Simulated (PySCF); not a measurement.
[Cu(CO)4]+, C4CuO4 (charge +1 and singlet state).
Structure used (PBE0-D3(BJ)/def2-SVP), in Å, numbered top down from 1:
```
atom  x, y, z in Å
Cu1    0.000   -0.006    0.014
C2    -0.027   -0.015    2.010
O3    -0.031   -0.018    3.131
C4     1.894   -0.018   -0.618
O5     2.955   -0.023   -0.978
C6    -0.903    1.629   -0.687
O7    -1.399    2.547   -1.095
C8    -0.923   -1.628   -0.695
O9    -1.433   -2.537   -1.107
```

The closed-shell ground state was solved at several levels (PySCF, density fitting, gas phase, non-relativistic).

| level | basis functions | total energy (Eh) | HOMO (eV) | LUMO (eV) | gap (eV) |
| --- | --- | --- | --- | --- | --- |
| PBE/pcSseg-1 (pcSseg-2 on Cu) | 209 | -2092.9312 | -12.53 | -7.67 | 4.86 |
| CAM-B3LYP/def2-SVPD | 206 | -2093.0044 | -15.62 | -5.45 | 10.17 |
| PBE0/pcSseg-1 (pcSseg-2 on Cu) | 209 | -2092.8802 | -14.15 | -6.60 | 7.55 |
| PBE/pcJ-1 (pcSseg-1 on Cu) | 261 | -2092.7617 | -12.49 | -7.65 | 4.84 |

Q: Estimate the row for B3LYP/pcSseg-1 (pcSseg-2 on Cu), a basis of 209 functions; the other rows only guide the guess.

A: Total energy -2093.6908 Eh, HOMO -13.87 eV, LUMO -6.86 eV, gap 7.01 eV.

Q: Over all these levels, which gives the widest orbital gap and which the narrowest?

A: CAM-B3LYP/def2-SVPD (range-separated hybrid) has the widest, 10.17 eV, and PBE/pcJ-1 (pcSseg-1 on Cu) (GGA) the narrowest, 4.84 eV. Functional and basis both differ between the two, so the spread mixes both effects.

Q: In the pcSseg-1 (pcSseg-2 on Cu) basis, how does the gap go with the fixed share of exact exchange?

A: PBE (0 %) 4.86 eV; B3LYP (20 %) 7.01 eV; PBE0 (25 %) 7.55 eV. Each rise in the share widens the gap here.

Wall-clock times with 9 atoms in the input: B3LYP/pcSseg-1 Cu:pcSseg-2 NMR shielding, 29 s; PBE0/pcSseg-1 Cu:pcSseg-2 NMR shielding, 44 s; PBE/pcSseg-1 Cu:pcSseg-2 NMR shielding, 52 s; PBE/pcJ-1 Cu:pcSseg-1 indirect spin-spin coupling, 65 s; TDDFT CAM-B3LYP/def2-SVPD, 5.5 min. They ran on one thread of Arm Neoverse V1. The times give a sense of scale, and aren't a controlled comparison. The hosts were shared, so the times are rough.
